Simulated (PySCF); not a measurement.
Input for PySCF:
```python
from pyscf import gto, scf, mp

mol = gto.Mole()
mol.atom = '''
    C     0.003341    0.001255   -1.237556
    C    -0.000401   -0.000151    0.148583
    N    -0.003502   -0.001315    1.296926
    H     0.008400    1.030122   -1.613517
    H     0.893030   -0.516106   -1.612697
    H    -0.888352   -0.509103   -1.617500
    H    -0.006208   -0.002332    2.299072
'''
mol.basis = '6-31g**'
mol.charge = 1
mol.spin = 0
mol.verbose = 5
mol.build()

mf = scf.RHF(mol)
mf.kernel()

pt = mp.MP2(mf, frozen=3)
pt.kernel()
print('E(MP2) = %.10f' % pt.e_tot)
```

Problem. Predict the SCF-reference HOMO-LUMO gap from PySCF with MP2/6-31G**.

Solution. 18.37 eV

Problem. What SCF-reference HOMO energy does MP2/6-31G** give?

Solution. -20.63 eV

Problem. Predict the number of basis functions from MP2/6-31G**.

Solution. 62

Problem. Estimate the SCF-reference Mulliken (on the basis functions themselves) charges in atom order that MP2/6-31G** returns for this input.

Solution. C1 -0.45, C2 0.72, N3 -0.52, H4 0.27, H5 0.27, H6 0.27, H7 0.44

Problem. Give the total energy at the level MP2/6-31G**.

Solution. -132.6608 Eh
